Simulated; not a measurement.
Be II, configuration [He] 3d1 (not the ground configuration).

All-electron calculation, scalar-relativistic Kohn-Sham, PW91, spin-unpolarised, spherical densities, finite nucleus; Fermi nuclear charge, rms radius 2.519 fm; without spin polarisation the odd electron is poorly described. Program: a radial shooting solver on a logarithmic mesh with Libxc functionals.

Energy parts (eV):
part                    energy
total                 -377.076
kinetic                375.806
electron-nucleus      -825.940
Hartree                137.655
exchange-correlation   -64.597

Orbitals (lengths in bohr, moments of r in powers of bohr; r(90%) holds 90 % of the orbital's charge):
| orbital | occ. | eigenvalue (eV) | r(90%) | <r^4> | <1/r> | <r^2> |
|---|---|---|---|---|---|---|
| 1s | 2 | -126.5589 | 0.753 | 0.1511 | 3.684 | 0.2374 |
| 3d | 1 | -4.3157 | 7.91 | 1629 | 0.2212 | 31.79 |

The highest occupied level is 3d at -4.316 eV. Summed over all electrons, <r^2> = 32.26 bohr^2, which gives a Langevin (diamagnetic) susceptibility term of -25.6 x 10^-6 cm^3/mol.

Run time: the calculation behind this took 0.08 s on one thread (processor not recorded).
